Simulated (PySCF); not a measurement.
A GIAO shielding run with PySCF 2.14.0 with density-fitted response routines (density fitting, non-relativistic, gas phase) on `C[Si@@H](CC#N)C(C)(C)C`, C$_{7}$H$_{15}$NSi:

```
$ OMP_NUM_THREADS=1 python probes_run.py task.json out

{"job": {"kind": "nmr", "xc": "PBE0", "basis": "pcSseg-1"}, "charge": 0, "multiplicity": 1}
C      1.500087     1.921876    -0.332622
Si     0.651878     0.324277    -0.909617
C      1.934717    -1.110543    -0.763955
C      2.227328    -1.421803     0.595733
N      2.440432    -1.652828     1.697054
C     -0.937601    -0.065768     0.100332
C     -2.106592     0.752695    -0.453669
C     -1.287598    -1.552590    -0.003708
C     -0.746439     0.287495     1.577918
H      0.819146     2.766680    -0.362902
H      1.869102     1.827098     0.685272
H      2.347686     2.163362    -0.967309
H      0.326250     0.388796    -2.347674
H      1.554913    -2.007389    -1.253012
H      2.860940    -0.820635    -1.260103
H     -1.894377     1.818273    -0.401744
H     -3.011096     0.558604     0.121662
H     -2.303420     0.495738    -1.492126
H     -2.224344    -1.755994     0.514174
H     -0.513355    -2.164679     0.454041
H     -1.403956    -1.856444    -1.042676
H     -0.568712     1.353296     1.703235
H      0.093369    -0.255960     2.005201
H     -1.640093     0.026207     2.144050
```

Hardware: 1 thread of an Arm Neoverse N1, shared host. The job also computes population analyses, field gradients.

Task: How large is the calculation?

Result: 78 electrons, 235 basis functions and 1232 auxiliary functions.

Task: How long does it take, and how much memory does it need?

Result: 110 s of wall time, with 14 SCF cycles and 5 response iterations; peak memory 1.1 GiB. Times on a shared host scatter by some tens of per cent.
